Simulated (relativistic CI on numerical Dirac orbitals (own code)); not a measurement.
## Electric-dipole transitions in Th¹³⁺

Calculated at this level of theory: Dirac-Coulomb-Breit CI, separate exchange-only KLI orbitals for each configuration, model QED (radiative potential, 1s self-energy scaled to tabulated hydrogen-like ionisation energies), unscaled Slater integrals (own radial code, finite nucleus).

Configurations in the expansion (outside the closed core [Kr] 4d10 4f14): 5s2 5p6 5d9, 5s2 5p6 5d8 5f, 5s2 5p5 5d10, 5s2 5p6 5d8 6s, 5s2 5p6 5d8 6p, 5s2 5p6 5d8 5g, 5s 5p6 5d10, 5s2 5p6 5d7 6s 6p, 5s2 5p5 5d9 5f, 5s2 5p6 5d7 5f 6s, 5s2 5p6 5d8 6d, 5s2 5p6 5d8 7s, 5s2 5p5 5d9 5g, 5s2 5p6 5d8 7p, 5s2 5p6 5d7 6s2, 5s2 5p6 5d6 5f 6s2, 5s2 5p6 5d6 6s2 6p, 5s2 5p6 5d6 5g 6s2. Double excitations out of closed p, d and f shells are left out; levels of such configurations are missing from the list, as are those of other unlisted configurations, and high levels can miss mixing partners.

```
λ vac (Å)                         Lower                          Upper   A (s⁻¹)  log gf  S velocity/length
   95.791        5s2 5p6 5d9 2D_5/2 [1]   5s2 5p6 5d8 5f 2P°_3/2 [143]  3.50e+12    1.28               0.67
   96.918        5s2 5p6 5d9 2D_5/2 [1]   5s2 5p6 5d8 5f 2F°_7/2 [142]  3.61e+12    1.61               0.66
   97.133        5s2 5p6 5d9 2D_3/2 [2]   5s2 5p6 5d8 5f 2F°_5/2 [151]  3.56e+12    1.48               0.66
   97.697        5s2 5p6 5d9 2D_5/2 [1]   5s2 5p6 5d8 5f 2D°_5/2 [141]  3.48e+12    1.48               0.60
   98.239        5s2 5p6 5d9 2D_3/2 [2]   5s2 5p6 5d8 5f 2D°_3/2 [147]  3.42e+12    1.30               0.61
   110.46        5s2 5p6 5d9 2D_3/2 [2]   5s2 5p6 5d8 5f 2P°_1/2 [139]  1.05e+12    0.58               0.52
   119.98        5s2 5p6 5d9 2D_3/2 [2]   5s2 5p6 5d8 6p 2F°_5/2 [117]  9.69e+10    0.10               0.85
   120.46        5s2 5p6 5d9 2D_5/2 [1]    5s2 5p6 5d8 5f 4F°_5/2 [65]  4.74e+10   -0.21               0.70
   120.95        5s2 5p6 5d9 2D_5/2 [1]    5s2 5p6 5d8 5f 4F°_5/2 [64]  6.21e+10   -0.09               0.77
   122.13        5s2 5p6 5d9 2D_5/2 [1]    5s2 5p6 5d8 5f 4G°_7/2 [59]  5.53e+10    0.00               0.69
   262.06   5s2 5p6 5d8 6p 4D°_7/2 [19]    5s2 5p6 5d8 6d 2G_9/2 [149]  2.00e+10    0.31               0.96
   263.73   5s2 5p6 5d8 6p 4G°_7/2 [24]    5s2 5p6 5d8 6d 4G_7/2 [172]  2.80e+10    0.37               0.95
   264.34   5s2 5p6 5d8 6p 2G°_9/2 [20]    5s2 5p6 5d8 6d 2G_9/2 [149]  2.83e+10    0.47               0.95
   265.01   5s2 5p6 5d8 6p 2F°_5/2 [30]    5s2 5p6 5d8 6d 2F_7/2 [180]  4.17e+10    0.55               0.95
   265.13   5s2 5p6 5d8 6p 4G°_7/2 [24]    5s2 5p6 5d8 6d 4H_9/2 [170]  6.50e+10    0.84               0.95
   265.37   5s2 5p6 5d8 6p 2F°_5/2 [22]    5s2 5p6 5d8 6d 2G_7/2 [153]  3.87e+10    0.51               0.95
   266.15   5s2 5p6 5d8 6p 4D°_7/2 [19]    5s2 5p6 5d8 6d 4D_7/2 [145]  4.60e+10    0.59               0.95
   266.72   5s2 5p6 5d8 6p 2H°_9/2 [36]   5s2 5p6 5d8 6d 2I_11/2 [186]  6.07e+10    0.89               0.96
   267.39   5s2 5p6 5d8 6p 2G°_9/2 [20]   5s2 5p6 5d8 6d 2H_11/2 [146]  6.98e+10    0.95               0.95
   267.69   5s2 5p6 5d8 6p 2F°_5/2 [22]    5s2 5p6 5d8 6d 2F_5/2 [152]  3.42e+10    0.34               0.96
   268.55   5s2 5p6 5d8 6p 4D°_7/2 [19]    5s2 5p6 5d8 6d 4P_5/2 [144]  6.68e+10    0.64               0.96
   318.35  5s2 5p6 5d8 5f 4I°_15/2 [34]   5s2 5p6 5d8 6d 4H_13/2 [154]  1.59e+10    0.53               0.79
   340.37    5s2 5p6 5d8 6s 2G_9/2 [13]   5s2 5p6 5d8 6p 2G°_9/2 [126]  1.26e+10    0.34               0.54
   344.78     5s2 5p6 5d8 6s 4F_9/2 [3]    5s2 5p6 5d8 6p 4F°_9/2 [56]  1.33e+10    0.37               0.57
   346.88    5s2 5p6 5d8 6s 2G_7/2 [14]   5s2 5p6 5d8 6p 2G°_7/2 [124]  1.25e+10    0.26               0.55
   347.46     5s2 5p6 5d8 6s 4P_1/2 [7]    5s2 5p6 5d8 6p 2P°_3/2 [93]  1.85e+10    0.13               0.55
   348.59     5s2 5p6 5d8 6s 4F_5/2 [9]   5s2 5p6 5d8 6p 2D°_3/2 [101]  1.83e+10    0.12               0.61
   349.55     5s2 5p6 5d8 6s 2D_5/2 [5]    5s2 5p6 5d8 6p 2F°_7/2 [66]  1.34e+10    0.29               0.52
   349.81   5s2 5p6 5d8 6p 2F°_7/2 [66]    5s2 5p6 5d8 6d 2G_9/2 [164]  3.08e+10    0.75               0.94
   351.50  5s2 5p6 5d8 6p 4G°_11/2 [50]   5s2 5p6 5d8 6d 4H_13/2 [154]  3.64e+10    0.98               0.94
   351.75    5s2 5p6 5d8 6s 4P_5/2 [11]   5s2 5p6 5d8 6p 4D°_7/2 [113]  9.36e+09    0.14               0.52
   352.17   5s2 5p6 5d8 6p 4G°_9/2 [95]   5s2 5p6 5d8 6d 4H_11/2 [182]  3.69e+10    0.92               0.94
   354.24     5s2 5p6 5d8 6s 4F_9/2 [3]   5s2 5p6 5d8 6p 4G°_11/2 [50]  1.79e+10    0.61               0.52
   355.54    5s2 5p6 5d8 6s 2G_9/2 [13]  5s2 5p6 5d8 6p 2H°_11/2 [118]  1.19e+10    0.43               0.51
   356.03   5s2 5p6 5d8 6p 4F°_9/2 [56]   5s2 5p6 5d8 6d 4G_11/2 [156]  2.74e+10    0.80               0.95
   356.67     5s2 5p6 5d8 6s 4F_5/2 [9]    5s2 5p6 5d8 6p 4D°_5/2 [97]  1.07e+10    0.09               0.58
   356.79     5s2 5p6 5d8 6s 2F_7/2 [4]    5s2 5p6 5d8 6p 2D°_5/2 [58]  1.59e+10    0.26               0.60
   356.82    5s2 5p6 5d8 6s 2F_5/2 [17]   5s2 5p6 5d8 6p 2F°_7/2 [134]  1.94e+10    0.47               0.52
   357.87     5s2 5p6 5d8 6s 4F_7/2 [8]    5s2 5p6 5d8 6p 4G°_9/2 [95]  1.80e+10    0.54               0.52
   358.73     5s2 5p6 5d8 6s 2F_7/2 [4]    5s2 5p6 5d8 6p 4F°_9/2 [56]  7.47e+09    0.16               0.52
   359.28    5s2 5p6 5d8 6s 2G_7/2 [14]   5s2 5p6 5d8 6p 2F°_5/2 [117]  1.98e+10    0.36               0.63
   359.73     5s2 5p6 5d8 6s 2F_7/2 [4]    5s2 5p6 5d8 6p 2F°_7/2 [54]  1.14e+10    0.25               0.54
   370.41    5s2 5p6 5d8 6s 2G_9/2 [13]  5s2 5p6 5d8 5f 2H°_11/2 [107]  6.53e+09    0.21               0.50
   566.37     5s2 5p6 5d8 6s 4F_9/2 [3]    5s2 5p6 5d8 6p 2G°_9/2 [20]  2.09e+09    0.00               0.26
   577.13     5s2 5p6 5d8 6s 4F_9/2 [3]    5s2 5p6 5d8 6p 4D°_7/2 [19]  4.26e+09    0.23               0.39
```

Terms are leading LS components. Brackets give the number of a level in order of energy, since labels repeat. The list gives strong lines, with weight on those to low levels, among the lowest 200 of 2146 levels, so that lines to higher ones, which can be the strongest, are missing. Levels whose partners in the same complex of configurations lie outside the list can be far off, and so can their lines. Rates are taken at the computed energies, electric ones in the length gauge. A velocity-to-length ratio far from 1 marks an uncertain rate.

At this charge transitions that keep the count of f electrons are usually good to a few per cent. Terms inside the open d or f shell come out 10 to 20 % too wide with unscaled integrals. Levels and lines within the n = 5 or 6 shells can be off by up to 10 % or somewhat more, and those that change n by about 2 %, since core polarisation is missing. Levels that differ in their count of f electrons can be misplaced by several ten thousand cm⁻¹, since the correlation energy of f electrons is missing or only estimated; rates across such gaps can be off by orders of magnitude.

LS names give the leading component of a level, which can be under half, so a name can repeat, a term be missing and a line seem to break the LS rules.

Timing: the calculation behind this took 2.4 s on one thread of Arm Neoverse V1. The host was shared with other jobs.
